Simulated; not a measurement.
**Energy profile**

The step: SnCl₄ ([Cl][Sn]([Cl])([Cl])[Cl]) + C₃H₉FSi (C[Si](C)(C)F) → SnCl₃F ([F][Sn]([Cl])([Cl])[Cl]) + C₃H₉ClSi (C[Si](C)(C)Cl); bonds formed: Si1–Cl7, F2–Sn6; bonds broken: Si1–F2, Sn6–Cl7 (atoms numbered as in the saddle structure below).

Si1  (-0.236, -0.357, -0.488)
F2  (1.255, 0.532, 0.554)
C3  (0.586, -1.949, 0.007)
C4  (0.362, 0.678, -1.910)
C5  (-2.000, -0.834, -0.937)
Sn6  (0.883, 1.665, 2.241)
Cl7  (-1.250, 0.877, 1.328)
Cl8  (-0.227, 2.782, 3.954)
Cl9  (1.929, 3.425, 1.199)
Cl10  (2.128, 0.158, 3.448)
H11  (0.354, -2.174, 1.052)
H12  (0.200, -2.771, -0.601)
H13  (1.670, -1.894, -0.087)
H14  (-0.060, 0.304, -2.846)
H15  (1.450, 0.694, -1.974)
H16  (0.022, 1.710, -1.784)
H17  (-2.496, -1.400, -0.145)
H18  (-2.619, 0.030, -1.185)
H19  (-1.950, -1.476, -1.825)
(Å)

Electronic energies by CCSD(T) at an estimated basis limit (MP2 extrapolated from triple and quadruple zeta, plus CCSD(T) − MP2 in triple zeta), on PBE0-D4/def2-TZVP structures; C3H9Cl4FSiSn, closed shell; no counterpoise correction. Basis: def2-TZVPP and def2-QZVPP; cores frozen in the correlated methods. Filled d shells of the heavier atoms are correlated. Core potentials replace the inner electrons of the atoms past krypton. The def2 sets are not built for correlating such inner shells, so the correlated values are less sure here. Extrapolation: Hartree–Fock as exp(−7.88 √X), correlation as X^−2.97.

(1) Give the profile in kcal/mol, counted from the separated reactants. (An estimate is asked for; the value comes from the calculation.)

No T1 diagnostic of these runs exceeds 0.013.

Results:

(1) The calculation gives:
```tsv
point	kcal/mol
separated: C3H9FSi (linked as [CH3][Si]([CH3])([CH3])[F]; Si1, F2, C3, C4, C5, H11, H12, H13, H14, H15, H16, H17, H18, H19; singlet) + SnCl4 (linked as [Cl][Sn]([Cl])([Cl])[Cl]; Sn6, Cl7, Cl8, Cl9, Cl10; singlet)	0.00
start structure	-5.12
saddle	27.94
end structure	11.77
separated: C3H9ClSi (linked as [CH3][Si]([CH3])([CH3])[Cl]; Si1, C3, C4, C5, Cl7, H11, H12, H13, H14, H15, H16, H17, H18, H19; singlet) + SnCl3F (linked as [F][Sn]([Cl])([Cl])[Cl]; F2, Sn6, Cl8, Cl9, Cl10; singlet)	17.50
```

Ligand swaps between two centres remove the fluorinated layer in thermal atomic layer etching, and scramble precursors in the gas phase.

For scale, one of the runs: CCSD(T)/def2-TZVPP, 510 basis functions, launched by `dft run in.yaml --threads 11 --pin off --events-out ev --progress --plain --max-ram 120832MiB --backend cuda --devices 0, --max-vram 75GiB`. Time: 52 s of wall clock on 11 CPU threads of an AMD EPYC 7R13 and one NVIDIA H100; the host was shared. Peak host memory: 1.4 GiB.
